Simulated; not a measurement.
Correlation energies from several functionals, in hartree. Species: Ar3+ [Ne] 3s2 3p3; Sb3+ [Kr] 4d10 5s2; Se4+ [Ar] 3d10 4s2; Am [Rn] 5f7 7s2; Am [Rn] 5f7 7s2. Method: non-relativistic Kohn-Sham, exchange-only B88, spin-polarised, spherical densities, point nucleus; computed with a radial shooting solver on a logarithmic mesh with Libxc functionals. Every spin shell is full or empty, so the densities are truly spherical. Functionals are evaluated on that one density, not self-consistently.

| functional | Ar3+ | Sb3+ | Se4+ | Am | Am |
|---|---|---|---|---|---|
| PW92 | -1.2297 | -4.7267 | -2.8614 | -10.014 | -10.014 |
| VWN5 | -1.2361 | -4.7474 | -2.8748 | -10.053 | -10.053 |
| Wigner | -0.71115 | -2.5870 | -1.6152 | -5.0408 | -5.0408 |
| Chachiyo | -1.2054 | -4.6665 | -2.8218 | -9.9023 | -9.9023 |
| PBE | -0.56374 | -2.6212 | -1.4938 | -5.9689 | -5.9689 |
| PBEsol | -0.66336 | -2.9660 | -1.7120 | -6.6627 | -6.6627 |
| LYP | -0.62037 | -2.4950 | -1.5121 | -5.1554 | -5.1554 |
| revTPSS | -0.58346 | -2.6534 | -1.5186 | -6.0152 | -6.0152 |
| SCAN | -0.56406 | -2.6177 | -1.5048 | -6.0388 | -6.0388 |
| r2SCAN | -0.56965 | -2.6332 | -1.5160 | -6.0508 | -6.0508 |
| B95 | -0.67698 | -3.2226 | -1.8307 | -7.4528 | -7.4528 |
| Tao-Mo | -0.51793 | -2.5352 | -1.4298 | -5.8524 | -5.8524 |

Cost: 5 timed runs behind this needed 0.08 to 0.24 s of wall time each (median 0.14 s), on one thread (processor not recorded).
